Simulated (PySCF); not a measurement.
Order these species by their calculated properties.

Each SMILES stands for a single optimised conformer of the isolated species, non-relativistic unless stated; the electronic structure was computed with PySCF and density fitting.

The conformers computed, where there is a choice (atom-mapped SMILES and torsion angles):
- `[SiH3:1][NH:2][C:3](=[S:4])[C:5]#[C:6][CH:7]1[CH2:8][CH2:9]1`: Si1–N2–C3–S4 -1°
- `[F:1][CH:2]([F:3])[O:4][C@@:5]1([C:6]([F:7])([F:8])[F:9])[CH2:10][C@H:11]1[Cl:12]`: F1–C2–O4–C5 -66°, C2–O4–C5–C6 -83°, O4–C5–C6–F7 101°
- `[CH3:1][CH2:2][c:3]1[pH:4][c:5]([F:6])[cH:7][c:8]1[CH3:9]`: C1–C2–C3–P4 13°
- `[CH2:1]=[CH:2][C@@H:3]([CH3:4])[S:5]([CH3:6])(=[O:7])=[O:8]`: C1–C2–C3–C4 133°, C2–C3–S5–C6 62°
- `[CH3:1][CH2:2][C:3](=[O:4])[O:5][CH2:6][S:7][CH3:8]`: C1–C2–C3–O4 88°, C2–C3–O5–C6 -179°, C3–O5–C6–S7 102°, O5–C6–S7–C8 65°
- `[O:1]=[C:2]=[C:3]([CH:4]=[O:5])[C@@H:6]([SiH3:7])[O:8][SiH3:9]`: C2–C3–C4–O5 178°, C2–C3–C6–Si7 -106°, C3–C6–O8–Si9 129°

The conformers of `OCC1=C(O[SiH2]O)[C@H]1F`, `C=CC[C@@]1(F)CCCCS1` and `C=C[C@@H]1[SiH2]O[SiH2]OC1=O` aren't listed.

Question: Rank by HOMO–LUMO gap, highest first (PBE0/pcSseg-1 at GFN2-xTB geometries).
A. `FC(F)O[C@@]1(C(F)(F)F)C[C@H]1Cl`
B. `OCC1=C(O[SiH2]O)[C@H]1F`
C. `CCc1[pH]c(F)cc1C`
D. `[SiH3]NC(=S)C#CC1CC1`
E. `ClC1=CC2=CC=CC=C2C=C1`

Answer: A (8.70 eV), B (7.54 eV), C (5.29 eV), E (5.10 eV), D (4.55 eV).

By how much do the two ends of that ranking differ?

By 4.15 eV, between `FC(F)O[C@@]1(C(F)(F)F)C[C@H]1Cl` and `[SiH3]NC(=S)C#CC1CC1`.

Question: Rank by smallest rotational constant, lowest first (GFN2-xTB).
A. `CCc1[pH]c(F)cc1C`
B. `C=C[C@@H](C)S(C)(=O)=O`
C. `[SiH3]NC(=S)C#CC1CC1`
D. `C[SiH-]Cl`
E. `Clc1cc2cccccc-2c1`

Answer: C (0.407 GHz), E (0.463 GHz), A (0.728 GHz), B (1.200 GHz), D (3.101 GHz).

Question: Rank by HOMO energy, lowest first (PBE0/pcSseg-1 at GFN2-xTB geometries).
A. `ClC1=CC2=CC=CC=CC2=C1`
B. `CCC(=O)OCSC`
C. `C(F)(F)O[C@]1(C[C@H]1Cl)C(F)(F)F`
D. `C=C[C@@H]1[SiH2]O[SiH2]OC1=O`
E. `C=C[C@@H](C)S(C)(=O)=O`
F. `C=CC[C@@]1(F)CCCCS1`

Answer: C (-8.57 eV), E (-7.71 eV), D (-7.52 eV), B (-6.73 eV), F (-6.58 eV), A (-6.07 eV).

Give the two extremes of that set in hartree.

`FC(F)O[C@@]1(C(F)(F)F)C[C@H]1Cl`: -0.315 Eh; `Clc1cc2cccccc-2c1`: -0.223 Eh.

Question: Rank by dipole moment, highest first (PBE0/pcSseg-1 at GFN2-xTB geometries).
A. `C=C[C@@H](C)S(C)(=O)=O`
B. `CCC(=O)OCSC`
C. `CCc1[pH]c(F)cc1C`
D. `Clc1cc2cccccc-2c1`
E. `C(N[SiH3])(C#CC1CC1)=S`
F. `O=C=C(C=O)[C@@H]([SiH3])O[SiH3]`
G. `FC(F)O[C@@]1(C(F)(F)F)C[C@H]1Cl`

Answer: A (4.46 D), E (4.17 D), B (3.25 D), D (2.88 D), C (2.48 D), F (1.26 D), G (1.10 D).

Cost: 12 timed runs behind this (PBE0/pcSseg-1 NMR shielding; inputs of 7 to 23 atoms) took 4.5 s to 2 min of wall time each (median 51 s), on one thread of various AMD EPYC, Arm Neoverse and Intel Xeon processors (where recorded). Some hosts were shared, so the times are rough.
